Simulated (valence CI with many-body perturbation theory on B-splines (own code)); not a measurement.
The numbers below are computed, except where a source is named.
## A CI+MBPT run for Ds XCVII

The program does CI of the valence electrons with many-body perturbation theory for a frozen closed Dirac-Fock core.

Command, and the settings that its task file holds:

```sh
python run_cv.py task.json out
```

```
atom Ds  Z=110  mass_number=282  rms_radius_fm=6.0522
core [Ne]
valence 3s2 4p2
avg = 1
basis = S
breit = 1
cap = 10000
capref = 1200
cscale = 1
de = 0.0
dress = 0
eps = 2e-08
extrap = 1
h = 0.27
hh = 1
l2 = 3
lcore = 6
maxit = 60
n2 = 5
natural = 1
nlev = 20
nno = [3, 3, 3, 2, 1]
nroot = 26
nsp = [3, 3, 2, 1, 0]
pt2 = 1
qed = 1
rpa = 1
s1 = 1
s2 = 1
s3 = 1
screen = 1
tol = 2e-05
whole = 1
```

Question: What became of the run, and why?

Answer: It gave no result: the start configuration must fill the lowest shells above the core. The program said: "4p is not the lowest shell of its kind above the core".

A run of the calculation behind this lasted 0.3 s of wall time on one thread of Arm Neoverse N1. The host was shared with other jobs, which can slow a run.
